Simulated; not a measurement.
The actinium ion Ac+, 88 electrons, occupied as [Rn] 5f(5/2: 1, 7/2: 0) 7s1 (not the ground configuration).

Calculated with a radial shooting solver on a logarithmic mesh with Libxc functionals: Dirac Kohn-Sham, relativistic LDA (MacDonald-Vosko exchange, VWN5 correlation), spin-unpolarised, spherical densities, finite nucleus; Fermi nuclear charge, rms radius 5.6697 fm.

Energy parts (eV):
| part | energy |
|---|---|
| total | -699343.90 |
| kinetic | 837316.21 |
| electron-nucleus | -1789326.56 |
| Hartree | 262919.55 |
| exchange-correlation | -10253.09 |

Orbitals (lengths in bohr, moments of r in powers of bohr; r(90%) holds 90 % of the orbital's charge):
1s1/2: occ. 2; eigenvalue (eV) -105940.6; <1/r> 114.9; r(90%) 0.0266
2s1/2: occ. 2; eigenvalue (eV) -19560.98; <1/r> 28.87; r(90%) 0.0942
2p1/2: occ. 2; eigenvalue (eV) -18866.39; <1/r> 28.83; r(90%) 0.0818
2p3/2: occ. 4; eigenvalue (eV) -15666.27; <1/r> 21.86; r(90%) 0.0948
3s1/2: occ. 2; eigenvalue (eV) -4882.229; <1/r> 10.55; r(90%) 0.229
3p1/2: occ. 2; eigenvalue (eV) -4562.028; <1/r> 10.47; r(90%) 0.221
3p3/2: occ. 4; eigenvalue (eV) -3830.414; <1/r> 8.625; r(90%) 0.245
3d3/2: occ. 4; eigenvalue (eV) -3309.878; <1/r> 8.536; r(90%) 0.220
3d5/2: occ. 6; eigenvalue (eV) -3157.911; <1/r> 8.150; r(90%) 0.226
4s1/2: occ. 2; eigenvalue (eV) -1213.857; <1/r> 4.520; r(90%) 0.486
4p1/2: occ. 2; eigenvalue (eV) -1070.174; <1/r> 4.414; r(90%) 0.490
4p3/2: occ. 4; eigenvalue (eV) -882.3834; <1/r> 3.775; r(90%) 0.540
4d3/2: occ. 4; eigenvalue (eV) -649.3958; <1/r> 3.595; r(90%) 0.551
4d5/2: occ. 6; eigenvalue (eV) -614.3632; <1/r> 3.459; r(90%) 0.567
4f5/2: occ. 6; eigenvalue (eV) -307.5136; <1/r> 3.179; r(90%) 0.587
4f7/2: occ. 8; eigenvalue (eV) -298.6498; <1/r> 3.128; r(90%) 0.595
5s1/2: occ. 2; eigenvalue (eV) -262.4851; <1/r> 1.979; r(90%) 1.01
5p1/2: occ. 2; eigenvalue (eV) -208.0848; <1/r> 1.867; r(90%) 1.07
5p3/2: occ. 4; eigenvalue (eV) -165.6785; <1/r> 1.631; r(90%) 1.18
5d3/2: occ. 4; eigenvalue (eV) -86.0605; <1/r> 1.400; r(90%) 1.39
5d5/2: occ. 6; eigenvalue (eV) -79.9193; <1/r> 1.349; r(90%) 1.43
6s1/2: occ. 2; eigenvalue (eV) -43.9203; <1/r> 0.8159; r(90%) 2.31
6p1/2: occ. 2; eigenvalue (eV) -29.0481; <1/r> 0.7133; r(90%) 2.65
6p3/2: occ. 4; eigenvalue (eV) -22.6039; <1/r> 0.6178; r(90%) 3.02
7s1/2: occ. 1; eigenvalue (eV) -8.3982; <1/r> 0.3057; r(90%) 5.89
5f5/2: occ. 1; eigenvalue (eV) -4.1233; <1/r> 0.6622; r(90%) 3.97
5f7/2: occ. 0; eigenvalue (eV) -3.7585; <1/r> 0.6292; r(90%) 4.30

The highest occupied level is 5f5/2 at -4.123 eV. Summed over all electrons, <r^2> = 80.30 bohr^2, which gives a Langevin (diamagnetic) susceptibility term of -63.6 x 10^-6 cm^3/mol. The density falls to 0.001 e/bohr^3 at r = 4.82 bohr.

Run time: the run behind this took 0.18 s on one thread (processor not recorded).
